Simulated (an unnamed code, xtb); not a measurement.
One start relaxed at several levels (xtb for GFN2-xTB, else the unnamed code in def2-TZVPD; correlated levels with the program's default frozen cores; the unnamed code runs restricted): [CH5]−, start shape: trigonal bipyramidal.

```xyz
6

C      0.0000     0.0000     0.0000
H      0.3396     0.7200     0.7578
H     -0.3396    -0.7200    -0.7578
H     -0.0580     0.8086    -0.7422
H     -0.8749    -0.2403     0.6204
H      0.9329    -0.5683     0.1218
```
Charge -1, spin multiplicity 1.

The start has about D3h symmetry, which a relaxation tends to keep; saddle points are then followed down their imaginary modes, and whether a run stops on one can hang on numerical noise. Bonds are judged by distance (1.2 times the sum of covalent radii, 1.32 for bridging hydrogen, 1.5 where pieces are held stiffly; atoms across a flat four-ring of two O, N, S or halogen bridges, and doubly bridged s-block atoms, are not joined).

| level | first stationary point | lowering from it (kcal/mol) | final structure | point group | C–H bonds (Å) | lowest mode (cm⁻¹) | rough cost (core-s, shared machine) |
|---|---|---|---|---|---|---|---|
| GFN2-xTB | first-order saddle, 1088i cm⁻¹ | 42.3 | complex of CH4 + H (closest contact H···H 1.9 Å, total charge -1) | C3v | 1.084 to 1.099 | 397 | - |
| HF | first-order saddle, 1572i cm⁻¹ | 58.1 | complex of CH4 + H (closest contact H···H 2.3 Å, total charge -1) | C3v | 1.087 | 261 | 50 |
| MP2 | first-order saddle, 1519i cm⁻¹ | 48.8 | complex of CH4 + H (closest contact H···H 2.0 Å, total charge -1) | C3v | 1.093 to 1.105 | 312 | 90 |
| CCSD(T) | first-order saddle, 1448i cm⁻¹ | 46.6 | complex of CH4 + H (closest contact H···H 2.0 Å, total charge -1) | C3v | 1.097 to 1.107 | 306 | 800 |

Which piece holds the charge is not read from the run.
CCSD(T): At the first point: The T1 diagnostic is 0.025, a warning sign for a single-reference method.
